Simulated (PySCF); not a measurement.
An unknown gives this computed stick spectrum. The calculation used TDDFT CAM-B3LYP/def2-SVPD, vertical, gas phase, core orbitals frozen in the response in PySCF. Geometries: GFN2-xTB, one conformer each.

| state | E (eV) | λ (nm) | f |
| --- | --- | --- | --- |
| S1 | 4.26 | 291.2 | 0.0001 |
| S2 | 4.79 | 258.9 | 0.0048 |
| S3 | 5.29 | 234.3 | 0.0000 |
| S4 | 5.49 | 225.8 | 0.045 |
| S5 | 6.11 | 203.0 | 0.0009 |
| S6 | 6.34 | 195.6 | 0.0061 |
| S7 | 6.57 | 188.6 | 0.0078 |
| S8 | 6.93 | 178.9 | 0.0008 |

Orbital energies (eV): HOMO-3 -9.78, HOMO-2 -9.13, HOMO-1 -9.00, HOMO -8.68, LUMO -0.27, LUMO+1 0.05, LUMO+2 0.34.

Question: Which candidate is it? All have the formula C6H8N2Si.
A. `C(#C[SiH3])C/C(CC#N)=N/[H]`
B. `C#CC1=NC=C(C)N1[SiH3]`
C. `[H]/N=C\[SiH2]c1ccncc1`

Answer: C. Its S1, at 4.26 eV, is the lowest among the candidates; the nearest of the others has S1 at 5.14 eV. S1 is HOMO→LUMO+1 (85%), HOMO-1→LUMO+1 (10%). Löwdin shares by element: HOMO nitrogen 45% or more, carbon 17% or more, silicon 9%, hydrogen 6% or more (atoms not listed hold the other 23%); LUMO carbon 46% or more, nitrogen 20% or more (atoms not listed hold the other 34%). At the same level the other candidates give, for their lowest levels:
- `C#Cc1ncc(C)n1[SiH3]`: 5.14 eV (f 0.352); 5.57 eV (f 0.001); 5.87 eV (f 0.000); 5.91 eV (f 0.005); 6.07 eV (f 0.000); T1 3.54 eV; HOMO -7.50, LUMO 0.41 eV
- `[H]/N=C(\CC#N)CC#C[SiH3]`: 5.26 eV (f 0.006); 5.98 eV (f 0.000); 6.28 eV (f 0.004); 6.37 eV (f 0.003); 7.14 eV (f 0.017); T1 4.49 eV; HOMO -9.24, LUMO 0.15 eV

The values belong to the conformer `[H]/[N:1]=[CH:2]\[SiH2:3][c:4]1[cH:5][cH:6][n:7][cH:8][cH:9]1`: N1–C2–Si3–C4 112°, C2–Si3–C4–C5 -7°.
Triplets come from the Tamm–Dancoff approximation.

Time and hardware: 3 timed runs behind this (TDDFT CAM-B3LYP/def2-SVPD; inputs of 17 atoms) took 67 to 81 s of wall time each, on one thread of Arm Neoverse V1 or Arm Neoverse V2 (where recorded). Some hosts were shared with other jobs.
